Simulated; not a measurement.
Reactions of FH4NSiZn (`[NH2][Zn][SiH2]F`).

Calculated with an electronic-structure code (gas phase, PBE0-D4/def2-TZVP geometries, no zero-point term in ΔE). CCSD(T)/CBS adds triple-zeta CCSD(T) − MP2 to the extrapolated MP2 energy (def2 sets, frozen cores). This one scheme is used for every species, atoms too. For atomizations the MP2-based limit and the directly extrapolated one differ by several kJ/mol either way, and by 10 to 25 for some Ge, Se and Sn compounds, so smaller differences from it don't rank the levels. DFT in def2-TZVPP. Open shells (•) are unrestricted, without spin–orbit coupling. Spin–orbit coupling would lower the free atoms: a little for F, Si. Elements past krypton have def2 core potentials. For I outer-core shells are correlated without core-valence functions, so the limit isn't a true one: a few kJ/mol of doubt a bond, and 10 to 20 or more in all where bonds break to atoms. Scalar relativity is left out up to krypton. Each species was taken in one conformer, which may not be the lowest.

```json
{"reaction": "`[NH2][Zn][SiH2]F` + `NCF` → `FCN[SiH2]F` + `[NH2][ZnH]`", "ωB97X-V (kcal/mol)": "-11.8", "HF/CBS(def2) (kcal/mol)": "-14.0", "B2PLYP (kcal/mol)": "-11.9"}
{"reaction": "`[NH2][Zn][SiH2]F` + `[AlH2][SH]` → `F[SiH2][S][AlH2]` + `[NH2][ZnH]`", "ωB97X-V (kcal/mol)": "-13.6", "HF/CBS(def2) (kcal/mol)": "-13.7", "B2PLYP (kcal/mol)": "-13.1"}
{"reaction": "`[NH2][Zn][SiH2]F` + H₂ → `[NH2][ZnH]` + `F[SiH3]`", "ωB97X-V (kcal/mol)": "-1.6", "HF/CBS(def2) (kcal/mol)": "-7.6", "B2PLYP (kcal/mol)": "-2.2"}
{"reaction": "`[NH2][Zn][SiH2]F` + `OCO` → `OCO[SiH2]F` + `[NH2][ZnH]`", "ωB97X-V (kcal/mol)": "-22.1", "HF/CBS(def2) (kcal/mol)": "-26.2", "B2PLYP (kcal/mol)": "-22.5"}
{"reaction": "`[NH2][Zn][SiH2]F` + CH₄ → `C[SiH2][Zn][NH2]` + H–F", "ωB97X-V (kcal/mol)": "31.8", "HF/CBS(def2) (kcal/mol)": "37.4", "B2PLYP (kcal/mol)": "32.9"}
{"reaction": "`[NH2][Zn][SiH2]F` + HI → `F[SiH2]I` + `[NH2][ZnH]`", "ωB97X-V (kcal/mol)": "-16.8", "HF/CBS(def2) (kcal/mol)": "-18.7", "B2PLYP (kcal/mol)": "-16.9"}
{"reaction": "`[NH2][Zn][SiH2]F` + `BCS` → `BCS[SiH2]F` + `[NH2][ZnH]`", "ωB97X-V (kcal/mol)": "-13.1", "HF/CBS(def2) (kcal/mol)": "-13.1", "B2PLYP (kcal/mol)": "-12.8"}
{"reaction": "`[NH2][Zn][SiH2]F` → F• + 4 H• + N• + Si• + Zn (atom)", "ωB97X-V (kcal/mol)": "571.5", "HF/CBS(def2) (kcal/mol)": "395.5", "B2PLYP (kcal/mol)": "557.6"}
{"reaction": "`[NH2][Zn][SiH2]F` + `OCF` → `[NH2][Zn][O]CF` + `F[SiH3]`", "ωB97X-V (kcal/mol)": "-8.3", "HF/CBS(def2) (kcal/mol)": "-12.7", "B2PLYP (kcal/mol)": "-8.9"}
{"reaction": "`[NH2][Zn][SiH2]F` + CH₃SH → `C[S][Zn][NH2]` + `F[SiH3]`", "ωB97X-V (kcal/mol)": "-14.9", "HF/CBS(def2) (kcal/mol)": "-18.7", "B2PLYP (kcal/mol)": "-15.7"}
```

Question: Give the CCSD(T)/CBS values in the same order. (Estimate.)

Answer: The calculation gave: -11.8, -13.8, -0.8, -21.9, 30.2, -17.5, -13.1, 567.1, -9.4, -16.6 kcal/mol.

Largest T1 diagnostic: 0.017, for Zn (atom).

Wall times of runs on species here (2 to 11 atoms): PBE0-D4/def2-TZVPP single point (21 runs), 0.05 to 7.5 s each on 2 to 4 threads; wB97X-V/def2-TZVPP single point (21 runs), 0.15 to 16 s each on 2 to 4 threads; CCSD(T)/def2-TZVPP single point (16 runs), 0.1 s to 3 min each on 2 to 4 threads; PBE0-D4/def2-TZVP relaxation (21 runs), 0.15 s to 2.9 min each on 2 to 4 threads, plus one NVIDIA H100 GPU for one of the runs; PBE0-D4/def2-TZVP vibrational analysis (18 runs), 0.15 s to 4.9 min each on 2 to 4 threads, plus one NVIDIA H100 GPU for one of the runs. They ran on various AMD EPYC, Arm Neoverse and Intel Xeon processors (where recorded). Some hosts and some GPUs were shared with other jobs. The program was a development build.
